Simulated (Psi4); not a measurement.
potassium atom (K), doublet. Base run: TPSS/6-311G** in Psi4.

The Psi4 input:
```
memory 2 GB

molecule mol {
0 2
  K     0.000000    0.000000    0.000000
}

set basis 6-311g**
set reference uks

energy('tpss')
print_variables()
```

Each row names what was changed in the base input (with any setting that the change needs).

```csv
change,ΔE vs base (kcal/mol),<S^2>,SCF cycles,outcome
base,0.000,0.750,10,converged
charge = 0; multiplicity = 4,-,-,-,not converged
charge = -1; multiplicity = 1,-11.29,0.000,10,converged
charge = 1; multiplicity = 1,?,0.000,9,converged
charge = 0; multiplicity = 6,-,-,-,not converged
charge = 1; multiplicity = 3,566.5,2.002,14,converged
charge = 2; multiplicity = 2,827.0,0.752,9,converged
```

### Question
Complete the blanks.

### Answer

- charge = 1; multiplicity = 1, ΔE vs base (kcal/mol): 97.8

Open shells are given as the SCF converged; they aren't shown to be the lowest states, and a large step between rows can be another state.

All states are at the same geometry, so the differences are vertical. Another spin state of an ion may lie lower. Anions depend strongly on diffuse functions, and one that lies above the neutral species isn't bound at this level. A row whose <S^2> is well above S(S+1) is a mixture of spin states.
